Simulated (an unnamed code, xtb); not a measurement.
# Relative energy of two isomers of C3H3ClN2S

We compare I, `Cc1nc(Cl)ns1`, a singlet, with II, `Cc1nsc(Cl)n1`, a singlet. Both are isolated molecules in the gas phase, relaxed with r2SCAN-D4/def2-SVP.

Task: Estimate E(II) − E(I) at the level CCSD(T)/def2-SVP + ΔMP2/def2-TZVPP.

Result: Too close to call at this level: CCSD(T)/def2-SVP + ΔMP2/def2-TZVPP gives E(II) − E(I) = +0.40 kJ/mol.

How the difference moves with the method:

| level | geometry | E(II) − E(I) (kJ/mol) | departure from the last row (kJ/mol) | job, with rough time for the two |
| --- | --- | --- | --- | --- |
| GFN2-xTB | GFN2-xTB | +8.85 | +8.45 | optimisation |
| HF/STO-3G | GFN2-xTB | +5.32 | +4.92 | single point, 0.56 s |
| r2SCAN-D4/def2-SVP//GFN2-xTB | GFN2-xTB | +3.66 | +3.25 | single point, 6.1 s |
| r2SCAN-D4/def2-SVP | r2SCAN-D4/def2-SVP | +0.47 | +0.07 | optimisation, 84 s |
| HF/def2-SVP | r2SCAN-D4/def2-SVP | +3.53 | +3.13 | part of the CCSD(T) run |
| MP2/def2-SVP | r2SCAN-D4/def2-SVP | +0.33 | −0.07 | part of the CCSD(T) run |
| CCSD(T)/def2-SVP | r2SCAN-D4/def2-SVP | +0.70 | +0.30 | single point |
| CCSD(T)/def2-SVP + ΔMP2/def2-TZVPP | r2SCAN-D4/def2-SVP | +0.40 |  | single point, 77 s |

As drawn, both hold the same kinds of bond in the same numbers.

The largest departure from CCSD(T)/def2-SVP + ΔMP2/def2-TZVPP is that of GFN2-xTB, 8.45 kJ/mol. The last row adds to CCSD(T) the change of the MP2 difference between the two basis sets, here −0.30 kJ/mol.

With thermal terms from frequencies at re-optimised GFN2-xTB minima (ideal gas, soft modes damped towards free rotors, one conformer each, 298.15 K, 1 atm): on the last row, ΔE + ΔZPE = +0.41, ΔH = +0.24, ΔG = +0.55 kJ/mol.

The correlated steps freeze 15 core orbitals. Programs: unnamed code, xtb 6.7.1; the last row on 2 threads of Arm Neoverse V1 on a shared host.
